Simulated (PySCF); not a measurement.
Molecule: `InChI=1S/C3H9PSe/c1-4(2,3)5/h1-3H3`.

Atoms are numbered as in `[CH3:1][P:2]([CH3:3])([CH3:4])=[Se:5]`. Hydrogens are named by the atom that carries them.

Geometry PBE0-D3(BJ)/def2-SVP throughout; GIAO in PySCF, gas phase, one conformer, non-relativistic; equivalent atoms averaged; basis pcSseg-1.

Question: How do the shifts δ (against TMS, H3PO4, Me2Se at the same level) depend on the functional? (ppm; last column core-seconds on 1 thread of an Intel Xeon 6975P-C, shared host)

Answer: 
```csv
functional,kind,C1/C3/C4,P2,Se5,H(C1)/H(C3)/H(C4),core-s
WP04,global hybrid,26.0,44.3,-412.1,1.50,12
B97-2,global hybrid,26.3,17.5,-364.5,1.56,12
BHandHLYP,global hybrid,25.7,24.1,-345.3,1.48,12
CAM-B3LYP,range-separated hybrid,26.9,21.2,-338.4,1.49,16
wB97X-D,range-separated hybrid,26.8,15.6,-335.5,1.49,16
LC-wPBE,range-separated hybrid,25.4,3.9,-327.5,1.46,22
```

Question: Which nucleus moves most, in ppm?

Answer: Se5 (selenium bonded to P): from -412.1 ppm with WP04 to -327.5 ppm with LC-wPBE. The smallest spread is 0.10 ppm, at H(C1)/H(C3)/H(C4). Proton shifts span only some 12 ppm, so a few tenths of a ppm matter as much there as several ppm in carbon.

Relativistic effects, spin–orbit coupling among them, are left out; they matter for Se and for the light atoms bonded to it.
